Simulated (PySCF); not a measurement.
**33S chemical shifts**

All values are calculated (PySCF 2.14.0 with density-fitted response routines): coordinates at the GFN2-xTB level, NMR shieldings at PBE0/pcSseg-1/GIAO. Non-relativistic, no solvent model, fast rotation and ring inversion assumed for equivalent nuclei, one computed conformer.

Shieldings were converted by a linear fit to measured shifts: 33S: δ = 158.28 − 0.937σ (rms 33.3 ppm, 20 shifts vs sulfate, solution or neat liquid). Occasional misses reach two or three times the rms, and more in compound classes unlike the fitted ones.

(1) Give the 33S shifts of `CCS[C@@H]1C[Si@@H]1SC`.

(2) Order these by 33S shift, lowest first.
A. F[C@]1(C[SiH3])[SiH2]CS1
B. C=C[Si@@](C)(F)S[SiH3]
C. C/C(CS)=N\[SiH3]
D. F[C@@]1([SiH3])C[SiH2]CS1
E. [H]/N=C\CCS[SiH3]
F. F/C=C\[SiH2]CS[SiH3]

## Answers

(1) 
| compound | environment | δ (ppm) |
| --- | --- | --- |
| [CH3:1][CH2:2][S:3][C@@H:4]1[CH2:5][Si@@H:6]1[S:7][CH3:8] | S3: sulfide sulfur | -277 |
| [CH3:1][CH2:2][S:3][C@@H:4]1[CH2:5][Si@@H:6]1[S:7][CH3:8] | S7: sulfur bonded to C, Si | -493 |

(2) B (-564 ppm, sulfur bonded to 2 Si), F (-517 ppm, sulfur bonded to C, Si), E (-474 ppm, sulfur bonded to C, Si), C (-382 ppm, thiol sulfur), D (-204 ppm, sulfide sulfur), A (-163 ppm, sulfide sulfur).

Run times: 7 timed runs behind this (PBE0/pcSseg-1 NMR shielding; inputs of 15 to 20 atoms) needed 14 to 52 s of wall time each (median 37 s), on one thread of various Arm Neoverse and Intel Xeon processors. The hosts were shared with other jobs.
